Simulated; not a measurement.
Consider the redistribution: `B[SiH2][SiH](N)F` + `FC1C[SiH2][SiH2]1` → `N[SiH](F)[SiH2]F` + `BC1C[SiH2][SiH2]1`.

Gas-phase electronic energies from the program, PBE0-D4/def2-TZVP geometries. CBS: MP2 limit from def2 TZ/QZ plus the TZ coupled-cluster correction, frozen cores. Functionals use def2-TZVPP. One conformer a species, not always the lowest.

(1) Is it downhill or uphill in electronic energy at CCSD(T)/CBS, and by how much? (An estimate is asked.)

(2) What do these levels give: PBE-D4, PBE, SCS-MP2/def2-TZVPP, CCSD/def2-TZVPP, HF/CBS(def2), MP2/CBS(def2)? (An estimate is asked.)

Largest T1 diagnostic among the species: 0.014.

Answers

(1) The program gave: Downhill: ΔE = -2.43 eV.

(2) Computed: PBE-D4 -2.20, PBE -2.18, SCS-MP2/def2-TZVPP -2.50, CCSD/def2-TZVPP -2.36, HF/CBS(def2) -2.27, MP2/CBS(def2) -2.69 eV.

The D4 term adds −0.03 eV with B3LYP and −0.02 eV with PBE0; it sums over pairs of atoms, weighted by their polarisabilities, and B3LYP, whose exchange is more repulsive, gets the larger term. From PBE to PBE0 (25 % exact exchange), in def2-TZVPP and without D4, ΔE moves by −0.10 eV. In def2-TZVPP, CCSD(T) changes the Hartree–Fock value by −0.14 eV (the triples alone add −0.01 eV) and MP2 changes it by −0.39 eV.

B3LYP here is the variant with VWN-RPA as its local correlation; programs differ in this.

Wall times of runs on species here (10 to 14 atoms): PBE-D4/def2-TZVPP single point (4 runs), 2.7 to 3.7 s each; PBE0-D4/def2-TZVP vibrational analysis (2 runs), 2.9 to 4.3 min each. They ran on 4 threads of various Arm Neoverse and Intel Xeon processors (where recorded). Some hosts were shared, so the times are rough. The program was a development build.
